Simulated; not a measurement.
Reaction (redistribution): `B[SiH2][SiH2]CF` + `C[SiH2]BO` → `O[SiH2][SiH2]CF` + `BB[SiH2]C`

Gas-phase electronic energies from the program, PBE0-D4/def2-TZVP geometries. CCSD(T)/CBS is the MP2 limit (def2-TZVPP, def2-QZVPP) plus CCSD(T) − MP2 in def2-TZVPP, frozen cores. Functionals use def2-TZVPP. Each species was taken in one conformer, which may not be the lowest. Close contacts that the SMILES don't draw, and that count in the energies: F···B 1.84 Å in `B[SiH2][SiH2]CF`.

```json
{"level": "PBE-D4", "ΔE (kJ/mol)": "59.0"}
{"level": "ωB97M-V", "ΔE (kJ/mol)": "54.6"}
{"level": "r2SCAN", "ΔE (kJ/mol)": "48.2"}
{"level": "PBE0", "ΔE (kJ/mol)": "51.0"}
{"level": "HF/def2-QZVPP", "ΔE (kJ/mol)": "8.9"}
{"level": "MP2/def2-QZVPP", "ΔE (kJ/mol)": "51.4"}
{"level": "SCS-MP2/def2-QZVPP", "ΔE (kJ/mol)": "44.2"}
{"level": "HF/CBS(def2)", "ΔE (kJ/mol)": "8.6"}
```

(1) What does CCSD(T)/CBS give? (Best estimate.)

Largest T1 diagnostic among the species: 0.014.

Results:

(1) Computed: +50.6 kJ/mol. The listed levels differ from it by 8.4, 4.0, -2.4, 0.4, -41.7, 0.8, -6.4, -42.0 kJ/mol.

In def2-TZVPP, CCSD(T) changes the Hartree–Fock value by +45.2 kJ/mol (the triples alone add +8.4 kJ/mol) and MP2 changes it by +44.4 kJ/mol. From PBE to PBE0 (25 % exact exchange), in def2-TZVPP and without D4, ΔE moves by −4.1 kJ/mol. The D4 term adds +6.6 kJ/mol with B3LYP and +3.3 kJ/mol with PBE0; it sums over pairs of atoms, weighted by their polarisabilities, and B3LYP, whose exchange is more repulsive, gets the larger term.

B3LYP here is the variant with VWN-RPA as its local correlation; programs differ in this.

CCSD(T)/CBS has its own doubt, a few kJ/mol and more with outer-core shells, so smaller differences from it don't rank the levels.

Wall times of runs on species here (11 to 13 atoms): PBE-D4/def2-TZVPP single point (4 runs), 2.8 to 4 s each on 2 to 4 threads; B97M-V/def2-TZVPP single point (2 runs), 13 to 15 s each on 2 threads; PBE0-D4/def2-TZVP relaxation (4 runs), 31 s to 1.8 min each on 2 to 4 threads; CCSD(T)/def2-TZVPP single point (4 runs), 3.2 to 10 min each on 2 to 4 threads. They ran on Arm Neoverse V1 or Arm Neoverse V2. The hosts were shared with other jobs. The program was a development build.
